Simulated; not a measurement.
Program: an electronic-structure code.

The input (input.yaml):

```yaml
crystal:
  periodic: [false, false, false]
  atoms:
    - { symbol: Zr, position_ang: [-0.157713, -0.130674, 0.013558] }
    - { symbol: Cl, position_ang: [-0.646283, 0.040664, 2.354707] }
    - { symbol: Cl, position_ang: [2.076727, 0.44786, -0.637453] }
    - { symbol: O, position_ang: [-1.117454, 1.371843, -0.660629] }
    - { symbol: H, position_ang: [-1.60874, 2.132785, -1.007619] }
    - { symbol: Cl, position_ang: [-1.253464, -1.911351, -1.161522] }
    - { symbol: S, position_ang: [1.438153, -2.589268, 0.920573] }
    - { symbol: H, position_ang: [0.515813, -3.202622, 1.717352] }
    - { symbol: H, position_ang: [2.102961, -2.072838, 1.994432] }
basis:
  gaussian: { orbitals: def2-SVP }
hamiltonian:
  xc: blyp
neb:
  order_check: false
  images: 1
  f_tol: 0.05
  max_iterations: 8
  climbing: true
  final_atoms:
    - { symbol: Zr, position_ang: [-0.157713, -0.130674, 0.013558] }
    - { symbol: Cl, position_ang: [-0.646283, 0.040664, 2.354707] }
    - { symbol: Cl, position_ang: [2.076727, 0.44786, -0.637453] }
    - { symbol: O, position_ang: [-1.117454, 1.371843, -0.660629] }
    - { symbol: H, position_ang: [-1.60874, 2.132785, -1.007619] }
    - { symbol: Cl, position_ang: [-1.253464, -1.911351, -1.161522] }
    - { symbol: S, position_ang: [1.438153, -2.589268, 0.920573] }
    - { symbol: H, position_ang: [0.515813, -3.202622, 1.717352] }
    - { symbol: H, position_ang: [2.102961, -2.072838, 1.994432] }
  initial_path: idpp
```

Run as:

```bash
$ dft run input.yaml --threads 4 --pin off --max-ram 5120MiB --backend cpu --events-out ev --progress --plain --runs-dir out
```

What does the program answer?

The program refused the input.

```
Error: invalid value for `neb.final_atoms`: is identical to crystal.atoms — the two endpoints must differ for a path to exist
```

Time and hardware: the BLYP/def2-SVP path search behind this (9 atoms in its input) lasted 0.03 s of wall time on 4 threads of Arm Neoverse V1. The host was shared with other jobs. The program was a development build.
